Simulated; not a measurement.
All-electron atom: the berkelium ion Bk6+ in [Rn] 5f5.

Calculated with a radial shooting solver on a logarithmic mesh with Libxc functionals: non-relativistic Kohn-Sham, LDA (Slater exchange, Perdew-Wang correlation), spin-unpolarised, spherical densities, point nucleus; relativity is left out, which matters for an element this heavy.

Energy parts (hartree):
total: -29084.9244
kinetic: 29077.4767
electron-nucleus: -68731.1203
Hartree: 11029.3755
exchange-correlation: -460.6563

Orbitals (lengths in bohr, moments of r in powers of bohr; <r^-3> diverges for s and p1/2):
| orbital | occ. | eigenvalue (hartree) | <r^-3> |
|---|---|---|---|
| 1s | 2 | -4121.688 | - |
| 2s | 2 | -725.3438 | - |
| 2p | 6 | -703.3131 | 33180 |
| 3s | 2 | -188.3742 | - |
| 3p | 6 | -177.4375 | 7599 |
| 3d | 10 | -156.9368 | 1391 |
| 4s | 2 | -51.13297 | - |
| 4p | 6 | -45.98652 | 2014 |
| 4d | 10 | -36.34625 | 341.4 |
| 4f | 14 | -22.90649 | 90.70 |
| 5s | 2 | -13.58403 | - |
| 5p | 6 | -11.50565 | 515.4 |
| 5d | 10 | -7.81577 | 75.03 |
| 5f | 5 | -3.42391 | 12.70 |
| 6s | 2 | -4.01556 | - |
| 6p | 6 | -3.34770 | 105.5 |

The highest occupied level is 6p at -91.096 eV. Summed over all electrons, <r^2> = 42.14 bohr^2, which gives a Langevin (diamagnetic) susceptibility term of -33.4 x 10^-6 cm^3/mol.

Time and hardware: the run behind this took 0.14 s (wall time) on one thread (processor not recorded).
